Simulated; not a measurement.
```yaml
crystal:
  periodic: [false, false, false]
  atoms:
    - {symbol: Ge, position_ang: [1.939338, 0.176962, 0.025707]}
    - {symbol: Ge, position_ang: [-1.286425, 0.491353, 0.973200]}
    - {symbol: Ge, position_ang: [0.348159, 2.060695, -0.008713]}
    - {symbol: Ge, position_ang: [0.401732, -1.737891, 0.623697]}
    - {symbol: Ge, position_ang: [-0.285635, -0.178079, -1.194037]}
    - {symbol: H, position_ang: [3.106919, 0.034532, -0.964829]}
    - {symbol: H, position_ang: [-0.993848, -0.493975, -2.503228]}
    - {symbol: H, position_ang: [-2.783217, 0.243031, 1.150402]}
    - {symbol: H, position_ang: [-0.447022, -0.596618, 1.897791]}
basis:
  gaussian: {orbitals: def2-TZVP, initial_orbitals: start.molden}
magnetization: {spin_polarized: true, initial_magnetization: 2}
hamiltonian: {xc: {name: CAM-B3LYP}, dispersion: d4}
scf: {omitted_lower_state_checks: [starts]}
output: {orbitals: {seedname: orbitals}}
```

The file start.molden holds the orbitals of an earlier run on this structure, at another level or in another basis.

```sh
$ dft run in.yaml --threads 4 --pin off --events-out ev --progress --plain --max-ram 4787MiB
```

(1) Does this run fit into the memory that it is given?

Answers

(1) No. It has 264 basis functions, and the program plans for 6 GiB where 5 GiB are given.

Run time: the CAM-B3LYP-D4/def2-TZVP single point behind this (9 atoms in its input) lasted 2.7 s of wall time on 4 threads of Arm Neoverse V1. The host was shared, so the time is rough. The program was a development build.
